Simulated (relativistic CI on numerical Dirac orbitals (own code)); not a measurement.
**Line list: Forbidden lines, No C**

Calculated at this level of theory: Dirac-Coulomb-Breit CI, KLI orbitals optimised for each configuration, model QED, unscaled Slater integrals (own radial code, finite nucleus).

CI space (outside the closed core 1s2): 2s, 2p, 3s, 3p, 3d, 4s, 4p, 4d, 4f, 5s, 5p, 5d, 5f, 5g. Levels of other configurations are missing.

| λ vac (Å) | Lower | Upper | Type | A (s⁻¹) | gf | Branching (%) |
| --- | --- | --- | --- | --- | --- | --- |
| 0.3375 | 2p 2P°_1/2 [2] | 5f 2F°_5/2 [20] | E2 | 3.07e+13 | 3.14e-03 | 3.8 |
| 0.3689 | 2p 2P°_1/2 [2] | 4f 2F°_5/2 [13] | E2 | 4.28e+13 | 5.24e-03 | 2.8 |
| 0.4168 | 2p 2P°_3/2 [3] | 5f 2F°_7/2 [23] | E2 | 3.68e+13 | 7.66e-03 | 4.9 |
| 0.4648 | 2p 2P°_3/2 [3] | 4f 2F°_7/2 [15] | E2 | 5.43e+13 | 1.41e-02 | 3.8 |
| 1.1991 | 3d 2D_3/2 [7] | 5g 2G_7/2 [22] | E2 | 1.03e+13 | 1.78e-02 | 2.3 |
| 1.2554 | 3d 2D_5/2 [8] | 5g 2G_9/2 [24] | E2 | 1.10e+13 | 2.60e-02 | 2.5 |

Terms are leading LS components. Brackets give the number of a level in order of energy, since labels repeat. The list gives strong lines, with weight on those to low levels. Levels whose partners in the same complex of configurations lie outside the list can be far off, and so can their lines. Rates are taken at the computed energies, electric ones in the length gauge.

At this charge energies of transitions that change n are usually good to better than 1 %, and those within a shell (Δn = 0) to a few per cent.

The run behind this needed 0.41 s of wall time on one thread (processor not recorded).
